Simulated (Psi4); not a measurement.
C$_{6}$H$_{7}$, doublet, geometry from GFN2-xTB.

Here is a job for Psi4.
```
memory 2 GB

molecule mol {
0 2
C     0.597379   -1.243900    0.411874
C    -0.709213   -1.221095    0.371450
C    -1.346920   -0.030527   -0.344017
C    -0.531027    1.228578   -0.038941
C     0.944464    1.001065   -0.208841
C     1.474664   -0.216262   -0.023431
H    -1.355708   -1.987962    0.764341
H    -1.351554   -0.225074   -1.421828
H    -2.378343    0.092600   -0.012980
H    -0.857947    2.043664   -0.687528
H    -0.715542    1.538657    0.998032
H     1.558617    1.848977   -0.475557
H     2.524395   -0.418015   -0.173039
}

set {
  basis def2-tzvpd
  reference uks
}

energy('svwn')
print_variables()
```

What does this run give for the <S^2>, number of basis functions, nuclear repulsion energy, dipole moment, total energy?


| Property | Result |
|---|---|
| <S^2> | 0.756 |
| number of basis functions | 285 |
| nuclear repulsion energy | 211.4603 Eh |
| dipole moment | 1.59 D |
| total energy | -462.952969 Ry |

These values belong to the state on which the SCF converged, which isn't shown to be the lowest.

Roughly what does it cost on one core?

about 2.2 core-minutes (a rough figure).
